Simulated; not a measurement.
A set of 12 reactions (group exchange), with CCSD(T)/CBS values in kJ/mol:

| reaction | ΔE |
| --- | --- |
| `N[PH][Zn][F]` + `C[SiH2]F` → `C[SiH](F)PN` + `[F][ZnH]` | 15.3 |
| `CB(C)CO` + `C=NC(=N)O` → `CB(O)CO` + `C=NC(C)=N` | -122.5 |
| `CB(C)CCl` + BH₃ → `BB(C)CCl` + CH₄ | 5.8 |
| `B[CH2][AlH][CH3]` + `C[O][InH][Cl]` → `C[O][In]([CH3])[Cl]` + `B[CH2][AlH2]` | 10.4 |
| `CSC[SeH]` + `O[SiH](O)F` → `O[Si](O)(F)[SeH]` + `CSC` | -98.6 |
| `CSCB(N)F` + `[SnH4]` → `CS[CH2][SnH3]` + `NBF` | 19.8 |
| `C[SiH2][SnH2][SH]` + `CC(O)O` → `CCC(O)O` + `[SiH3][SnH2][SH]` | 43.5 |
| `[SiH3]O/C=C\Br` + BH₃ → `B/C=C/O[SiH3]` + HBr | -110.2 |
| `N=C(O)[SiH3]` + CH₄ → `CC(=N)O` + SiH₄ | 10.8 |
| `C[S][Al]([F])[SiH3]` + `[Cl][SnH2][Cl]` → `[SiH3][SnH]([Cl])[Cl]` + `C[S][AlH][F]` | -29.3 |
| `C=C(S)CF` + `[GaH3]` → `C=C(S)[CH2][GaH2]` + H–F | -103.5 |
| `C[Se][GaH2]` + `[CH3][AlH][OH]` → `[CH3][Al]([OH])[Se][GaH2]` + CH₄ | -221.5 |

Gas-phase electronic energies from the program, PBE0-D4/def2-TZVP geometries. CCSD(T)/CBS adds triple-zeta CCSD(T) − MP2 to the extrapolated MP2 energy (def2 sets, frozen cores). This one scheme is used for every species. Double bonds are as drawn, so ΔE can hold a change between cis and trans. Functionals use def2-TZVPP. B3LYP here is the variant with VWN-RPA as its local correlation; programs differ in this. Elements past krypton have def2 core potentials. For Br, Ga, In, Se, Sn outer-core shells are correlated without core-valence functions, which leaves a few kJ/mol of doubt a bond. Scalar relativity is left out up to krypton. Each species was taken in one conformer, which may not be the lowest. Close contacts that the SMILES don't draw, and that count in the energies: Ga···S 2.69 Å in `C=C(S)[CH2][GaH2]`; Ga···O 2.10 Å in `[CH3][Al]([OH])[Se][GaH2]`.

Question: Give the mean, mean absolute and largest difference (level minus CCSD(T)/CBS, kJ/mol) for: PBE-D4, r2SCAN-D4, B3LYP-D4, ωB97X-V, B2PLYP, PBE, PBE0, HF/def2-TZVPP, MP2/def2-TZVPP, SCS-MP2/def2-TZVPP, CCSD/def2-TZVPP, CCSD(T)/def2-TZVPP, HF/def2-QZVPP, SCS-MP2/def2-QZVPP. (An estimate is asked.)

Answer: Computed: 
| level | mean | mean absolute | largest |
| --- | --- | --- | --- |
| PBE-D4 | 2.9 | 7.4 | -14.3 |
| r2SCAN-D4 | 1.8 | 7.3 | 14.3 |
| B3LYP-D4 | 3.6 | 5.6 | 22.0 |
| ωB97X-V | 3.3 | 6.9 | 27.3 |
| B2PLYP | 3.0 | 4.1 | 22.4 |
| PBE | 4.1 | 8.5 | 19.1 |
| PBE0 | 2.6 | 7.5 | 18.4 |
| HF/def2-TZVPP | 5.5 | 10.1 | 61.2 |
| MP2/def2-TZVPP | -1.7 | 4.1 | -9.7 |
| SCS-MP2/def2-TZVPP | 0.8 | 4.1 | 8.1 |
| CCSD/def2-TZVPP | 1.5 | 4.2 | 15.1 |
| CCSD(T)/def2-TZVPP | 1.0 | 3.4 | 7.9 |
| HF/def2-QZVPP | 5.9 | 10.4 | 63.0 |
| SCS-MP2/def2-QZVPP | 0.4 | 3.5 | -5.7 |

The largest T1 diagnostic in the set is 0.018, for `[F][ZnH]` (customary mark 0.02).

CCSD(T)/CBS is a level of theory with its own doubt, and the functionals carry their triple-zeta basis error, so these figures describe this set and don't rank the functionals.

Wall times of runs on species here (2 to 14 atoms): PBE-D4/def2-TZVPP single point (45 runs), 0.2 to 9 s each on 2 to 4 threads, plus one NVIDIA H100 GPU for 2 of the runs; B3LYP-D4/def2-TZVPP single point (45 runs), 0.25 to 14 s each on 2 to 4 threads, plus one NVIDIA H100 GPU for 2 of the runs; CCSD(T)/def2-QZVPP single point (10 runs), 0.75 s to 2.8 min each on 2 threads, plus one NVIDIA H100 GPU for 3 of the runs; wB97X-V/def2-TZVPP single point (45 runs), 0.4 to 34 s each on 2 to 4 threads, plus one NVIDIA H100 GPU for 2 of the runs; MP2/def2-QZVPP single point (33 runs), 3.4 to 75 s each on 2 to 4 threads, plus one NVIDIA H100 GPU for 2 of the runs; CCSD(T)/def2-TZVPP single point (43 runs), 0.25 s to 10 min each on 2 to 4 threads, plus one NVIDIA H100 GPU for 5 of the runs. They ran on various AMD EPYC, Arm Neoverse and Intel Xeon processors (where recorded). Some hosts and some GPUs were shared with other jobs. The program was a development build.
